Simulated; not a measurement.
A set of 12 reactions (germylene extrusion), with CCSD(T)/CBS values in kJ/mol:

```json
{"reaction": "`[SiH3]S[CH2][GeH3]` → `CS[SiH3]` + `[GeH2]`", "ΔE": "156.0"}
{"reaction": "`[Br][GeH]([Br])[Br]` → `[Br][Ge][Br]` + HBr", "ΔE": "118.2"}
{"reaction": "`C=N[CH2][GeH3]` → `C=NC` + `[GeH2]`", "ΔE": "153.5"}
{"reaction": "`F[SiH](Cl)[GeH2][Cl]` → `[GeH2]` + `F[SiH](Cl)Cl`", "ΔE": "140.1"}
{"reaction": "`F[SiH](Cl)[GeH2][Cl]` → `[Cl][GeH]` + `F[SiH2]Cl`", "ΔE": "115.0"}
{"reaction": "`[OH][GeH2][C]#C[SiH3]` → `[GeH2]` + `OC#C[SiH3]`", "ΔE": "306.1"}
{"reaction": "`[OH][GeH2][GeH2][OH]` → `[OH][GeH3]` + `[OH][GeH]`", "ΔE": "120.0"}
{"reaction": "`[CH3][GeH]([NH2])[CH]=O` → `C=O` + `[CH3][Ge][NH2]`", "ΔE": "62.2"}
{"reaction": "`[F][GeH]([Cl])[I]` → `ClI` + `[F][GeH]`", "ΔE": "341.7"}
{"reaction": "`[F][GeH2][O][SiH3]` → `[F][GeH]` + `O[SiH3]`", "ΔE": "171.0"}
{"reaction": "`C[SiH2][GeH2][F]` → `C[SiH3]` + `[F][GeH]`", "ΔE": "127.4"}
{"reaction": "`[CH3][GeH]([CH3])[SiH3]` → `C[SiH3]` + `[CH3][GeH]`", "ΔE": "169.6"}
```

Program: an electronic-structure code. Geometries: PBE0-D4/def2-TZVP. ΔE: electronic, gas phase. CCSD(T)/CBS adds triple-zeta CCSD(T) − MP2 to the extrapolated MP2 energy (def2 sets, frozen cores). This one scheme is used for every species. Functionals use def2-TZVPP. Elements past krypton have def2 core potentials. For Br, Ge, I outer-core shells are correlated without core-valence functions, which leaves a few kJ/mol of doubt a bond. Scalar relativity is left out up to krypton. Each species was taken in one conformer, which may not be the lowest.

Task: Give the mean, mean absolute and largest difference (level minus CCSD(T)/CBS, kJ/mol) for: PBE-D4, PBE0-D4, ωB97M-V, PBE0, HF/def2-TZVPP, MP2/def2-TZVPP, SCS-MP2/def2-TZVPP, CCSD/def2-TZVPP, CCSD(T)/def2-TZVPP, HF/def2-QZVPP, MP2/def2-QZVPP, HF/CBS(def2), MP2/CBS(def2), CCSD/CBS(def2). (Estimate.)

Result: the program gave:
```csv
level,mean,mean absolute,largest
PBE-D4,-6.8,9.2,-34.6
PBE0-D4,6.3,10.0,-21.2
ωB97M-V,-9.8,9.8,-22.6
PBE0,-1.3,6.5,-27.6
HF/def2-TZVPP,-19.5,20.9,-37.8
MP2/def2-TZVPP,22.5,22.5,44.5
SCS-MP2/def2-TZVPP,8.4,8.4,21.4
CCSD/def2-TZVPP,4.0,5.1,13.3
CCSD(T)/def2-TZVPP,7.7,7.7,15.8
HF/def2-QZVPP,-21.2,21.6,-38.9
MP2/def2-QZVPP,17.5,17.5,33.5
HF/CBS(def2),-21.5,21.9,-39.1
MP2/CBS(def2),14.9,14.9,28.7
CCSD/CBS(def2),-3.7,3.7,-6.4
```

The largest T1 diagnostic in the set is 0.016, for `[OH][GeH]` (customary mark 0.02).

CCSD(T)/CBS is a level of theory with its own doubt, and the functionals carry their triple-zeta basis error, so these figures describe this set and don't rank the functionals.

Wall times of runs on species here (2 to 14 atoms): PBE-D4/def2-TZVPP single point (29 runs), 0.4 to 6.5 s each on 2 to 4 threads, plus one NVIDIA H100 GPU for one of the runs; wB97M-V/def2-TZVPP single point (29 runs), 1.2 to 25 s each on 2 to 4 threads, plus one NVIDIA H100 GPU for one of the runs; PBE0-D4/def2-TZVP relaxation (29 runs), 2.2 s to 5.6 min each on 2 to 4 threads, plus one NVIDIA H100 GPU for one of the runs; PBE0-D4/def2-TZVP vibrational analysis (25 runs), 3 s to 4.3 min each on 2 to 4 threads. They ran on various AMD EPYC, Arm Neoverse and Intel Xeon processors (where recorded). Some hosts and some GPUs were shared with other jobs. The program was a development build.
